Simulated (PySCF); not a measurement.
C3H12GeSi.
InChI=1S/C3H12GeSi/c1-3-4(2)5/h4H,3H2,1-2,5H3/t4-/m0/s1

Torsions of this conformer, `[CH3:1][CH2:2][Ge@H:3]([CH3:4])[SiH3:5]`: C1–C2–Ge3–C4 63°.

The closed-shell ground state was solved at several levels (PySCF, density fitting, gas phase). Geometry: PBE0-D3(BJ)/def2-SVP, one conformer, isolated molecule. The calculation is non-relativistic and has no spin–orbit coupling, an omission that weighs most on germanium.

```csv
level,basis functions,HOMO (eV),LUMO (eV),gap (eV),dipole (D)
HF/pcSseg-1,176,-10.26,3.57,13.83,0.90
PBE0/pcSseg-1,176,-7.70,0.57,8.27,0.98
```

(1) What might CAM-B3LYP/def2-SVPD (218 basis functions) give for the same quantities?

(2) Over all these levels, which gives the widest orbital gap and which the narrowest?

(3) How far do the dipole and the HOMO energy spread over the levels?

Results:

(1) HOMO -8.87 eV, LUMO 1.05 eV, gap 9.92 eV, dipole 0.95 D.

(2) HF/pcSseg-1 (Hartree–Fock, all exact exchange) has the widest, 13.83 eV, and PBE0/pcSseg-1 (global hybrid, 25 % exact exchange) the narrowest, 8.27 eV. The two share the basis. From the narrowest to the widest the HOMO moves by -2.56 eV and the LUMO by +3.00 eV. The HOMO need not be the same orbital at Hartree–Fock and at DFT levels.

(3) The dipole runs from 0.90 to 0.98 D (mean 0.94 D) and the HOMO from -10.26 to -7.70 eV.

Wall-clock times with 17 atoms in the input: HF/pcSseg-1 NMR shielding, 9.2 s; PBE0/pcSseg-1 NMR shielding, 19 s; TDDFT CAM-B3LYP/def2-SVPD, 66 s. They ran on one thread (processor not recorded). Each time covers all that its run computed.
